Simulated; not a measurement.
`[BH2][AlH][CH2]OC` + `N[AsH2]` → `B[AsH]N` + `CO[CH2][AlH2]`  (cleavage of the B–Al bond)

Isolated molecules relaxed with PBE0-D4/def2-TZVP; ΔE leaves out vibrations. CCSD(T)/CBS adds triple-zeta CCSD(T) − MP2 to the extrapolated MP2 energy (def2 sets, frozen cores). For As outer-core shells are correlated without core-valence functions, which leaves a few kJ/mol of doubt a bond. Scalar relativity is left out up to krypton. One conformer a species, not always the lowest.

`[BH2][AlH][CH2]OC`:

```xyz
13

B    -0.222    1.792    0.561
Al    1.487    0.724   -0.006
C     0.942   -1.117   -0.585
O    -0.434   -1.183   -0.961
C    -1.296   -0.688   -0.014
H    -0.875    2.446   -0.208
H    -0.616    1.794    1.697
H     3.038    1.080    0.012
H     1.138   -1.846    0.221
H     1.506   -1.473   -1.452
H    -2.321   -0.862   -0.342
H    -1.210    0.441    0.090
H    -1.138   -1.107    0.988
```

`N[AsH2]`:

Cartesian coordinates in Å:
```
N 0.646 0.240 0.665
As -0.964 -0.437 0.043
H 1.289 0.533 -0.057
H 0.485 1.014 1.294
H -0.356 -1.651 -0.647
H -1.100 0.300 -1.298
```

`B[AsH]N`:

Cartesian coordinates in Å:
```
B -0.662 0.970 -0.901
As 0.791 -0.303 -0.506
N 0.393 -1.121 1.110
H -1.790 0.745 -0.575
H -0.411 1.898 -1.609
H 1.834 0.695 -0.038
H 0.297 -2.118 0.983
H -0.453 -0.766 1.534
```

`CO[CH2][AlH2]`:

Cartesian coordinates in Å:
```
C 0.379 -0.006 1.841
O -0.100 -0.553 0.644
C 0.043 0.323 -0.453
Al -0.644 -0.490 -2.112
H -0.163 0.913 2.106
H 0.231 -0.746 2.629
H 1.449 0.234 1.772
H -0.480 1.279 -0.261
H 1.102 0.612 -0.589
H -1.268 -1.946 -2.137
H -0.549 0.380 -3.440
```

```csv
species,SCS-MP2/def2-QZVPP energy (Eh)
`[BH2][AlH][CH2]OC`,-422.69918
`N[AsH2]`,-2291.78710
`B[AsH]N`,-2317.14966
`CO[CH2][AlH2]`,-397.36159
```

**Question.** Work out ΔE.

**Answer.** ΔE = (-2317.14966) + (-397.36159) − (-422.69918) − (-2291.78710) = -0.02497 Eh = -65.6 kJ/mol. CCSD(T)/CBS gives -57.2 kJ/mol.

Largest T1 diagnostic among the species: 0.014.

From PBE to PBE0 (25 % exact exchange), in def2-TZVPP and without D4, ΔE moves by −9.6 kJ/mol. In def2-TZVPP, CCSD(T) changes the Hartree–Fock value by +24.8 kJ/mol (the triples alone add +3.8 kJ/mol) and MP2 changes it by +16.7 kJ/mol.

Wall-clock times of runs on species here (6 to 13 atoms): PBE0-D4/def2-TZVPP single point (4 runs), 1.2 to 4.2 s each; MP2/def2-QZVPP single point (4 runs), 9.5 to 30 s each; PBE0-D4/def2-TZVP relaxation (4 runs), 14 to 31 s each; CCSD(T)/def2-TZVPP single point (4 runs), 14 s to 7.8 min each; PBE0-D4/def2-TZVP vibrational analysis (4 runs), 45 s to 3.2 min each. They ran on 2 to 4 threads of various AMD EPYC, Arm Neoverse and Intel Xeon processors. The hosts were shared with other jobs. The program was a development build.
